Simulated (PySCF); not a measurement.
IK (SMILES [K][I]), singlet, geometry from GFN2-xTB (such geometries of metal compounds can be far from the true shape) (all electrons, no relativity).

The PySCF input:
```python
from pyscf import gto, scf

mol = gto.M(
    atom='''
K    -0.00000000   -0.00000000   -2.32381628
I     0.00000000    0.00000000    0.83306621
''',
    basis='sto-3g',
    verbose=4,
)

mf = scf.RHF(mol)
mf.kernel()
```

Question: What does this run give for the Mulliken (on the basis functions themselves) charges in atom order, HOMO energy, number of basis functions?

Answer: 
```yaml
Mulliken (on the basis functions themselves) charges in atom order: K1 0.51, I2 -0.51
HOMO energy: -4.41 eV
number_of_basis_functions: 40
```
